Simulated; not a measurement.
Og, configuration [Rn] 5f14 6d10 7s2 7p5 6f1 (a chosen configuration; the ground configuration is not known). All-electron calculation, scalar-relativistic Kohn-Sham, MS2 meta-GGA, spin-unpolarised, spherical densities, finite nucleus; meta-GGA in the generalised Kohn-Sham scheme; Fermi nuclear charge, rms radius 6.14 fm (estimated from 0.836 A^(1/3) + 0.57 fm). Program: a radial shooting solver on a logarithmic mesh with Libxc functionals.

Unscreened Slater integrals over Kohn-Sham orbitals (eV). Empty in this configuration: 7d.

F0(6f,6f): 1.4120
F2(6f,6f): 0.80255
F4(6f,6f): 0.54241
F6(6f,6f): 0.40389
F0(6f,7p): 1.7593
F2(6f,7p): 0.091869
G2(6f,7p): 0.014986
G4(6f,7p): 0.0096533
F0(6f,7s): 1.7615
G3(6f,7s): 0.0058794
F0(6f,6d): 1.7623
F2(6f,6d): 0.028088
F4(6f,6d): 0.0043319
G1(6f,6d): 0.0050861
G3(6f,6d): 0.0030466
G5(6f,6d): 0.0021408
F0(6f,7d): 1.7418
F2(6f,7d): 0.31541
F4(6f,7d): 0.12587
G1(6f,7d): 0.17917
G3(6f,7d): 0.10000
G5(6f,7d): 0.067809
F0(7p,7p): 9.6107
F2(7p,7p): 5.2805
F0(7p,7s): 10.996
G1(7p,7s): 5.3386
F0(7p,6d): 11.657
F2(7p,6d): 4.1102
G1(7p,6d): 1.5763
G3(7p,6d): 1.3421
F0(7p,7d): 5.9008
F2(7p,7d): 2.2496
G1(7p,7d): 1.9428
G3(7p,7d): 1.2257
F0(7s,7s): 13.740
F0(7s,6d): 15.469
G2(7s,6d): 5.0477
F0(7s,7d): 6.1165
G2(7s,7d): 0.39129
F0(6d,6d): 18.895
F2(6d,6d): 10.226
F4(6d,6d): 6.9730
F0(6d,7d): 6.2260
F2(6d,7d): 0.99851
F4(6d,7d): 0.37030
G0(6d,7d): 0.14786
G2(6d,7d): 0.19643
G4(6d,7d): 0.16665
F0(7d,7d): 4.6772
F2(7d,7d): 2.3692
F4(7d,7d): 1.5333

Derived for the open shells (J is the average intra-shell exchange parameter used in DFT+U). 7p: J = F2/5 = 1.056 eV. 6f: F4/F2 = 0.676, F6/F2 = 0.503, J = (286 F2 + 195 F4 + 250 F6)/6435 = 0.06780 eV.

The run behind this needed 0.26 s (wall time) on one thread (processor not recorded).
